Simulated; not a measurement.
Spin states of [AlH2]+ ([AlH2+]). Each multiplicity (1, 3) was relaxed separately, from its own r2SCANh/def2-TZVP geometry; that of the singlet:

```xyz
3

Al     0.0001     0.0000    -0.0002
H      0.2443    -1.5269     0.0859
H     -0.2444     1.5269    -0.0857
```

Charge 1. Energies are electronic, without zero-point terms. Only these multiplicities were tried. The multiplicity alone is fixed; the spatial state is the one that the search reached.

### Question
What spin state does frozen-core CCSD(T)/def2-TZVP (restricted for the singlet, unrestricted otherwise) prefer here?

### Answer
Singlet < triplet. The singlet lies lowest; the triplet follows 69.4 kcal/mol above it.

```csv
state,ΔE (kcal/mol),<S²> of the reference,point group,bonding,Hessian
singlet,0.0,0.00,D∞h,"same bonds, linear",minimum
triplet,69.4,2.04,C2v,"same bonds, bent, 64°, with the ligands H···H only 1.84 Å apart",minimum
```

- singlet: distances Al1–H2 1.549 Å, Al1–H3 1.549 Å; angles at Al1 180°.
- triplet: distances Al1–H2 1.724 Å, Al1–H3 1.724 Å; angles at Al1 64°.
